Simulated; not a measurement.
Input (RI-MP2/def2-QZVPPD):
A basis named .json is the Basis Set Exchange file of that set.

Input:
```yaml
crystal:
  periodic: [false, false, false]
  atoms:
    - {symbol: Mn, position_ang: [-0.00000000, -0.00000000, -1.40628783]}
    - {symbol: Br, position_ang: [0.00000000, 0.00000000, 1.00449130]}
basis:
  gaussian:
    orbitals: def2-QZVPPD.json
    fitting: {mean_field: def2-universal-jkfit, correlation: def2-QZVPPD-RIFIT.json}
magnetization: {spin_polarized: true, initial_magnetization: 6}
correlation: {method: mp2, electrons: outside_noble_gas}
```

End of the output:

```
integrals: 0.21 GiB planned
530 factors; integrals over basis functions are off by at most 1.3e0 eV
623 factors; integrals over basis functions are off by at most 1.3e1 eV
mean field: 0.76 GiB planned
mean field evaluation 1: about -101289.8083 eV, gradient 1.3e1 eV
mean field evaluation 2: about -101291.6869 eV, gradient 5.3e0 eV
mean field evaluation 4: about -101292.2038 eV, gradient 1.0e0 eV
mean field evaluation 8: about -101292.2328 eV, gradient 2.7e-6 eV
mean field -101292.23275999 eV, -3722.4208955882 hartree, gradient 2.7e-6 eV, S^2 12.004567; 0 other end points of the search recorded, 0 dependent functions left out
23 core orbitals not correlated
reference -101292.23275999 eV, -3722.4208955882 hartree; 10, 4 occupied and 165, 171 virtual orbitals, 623 factors
second order -8.01093636 eV of doubles, -0.00000000 eV of singles
Total energy: -101300.24369635 eV, -3722.7152920694 hartree
```

The spin state was set by rule; other spins were not relaxed.
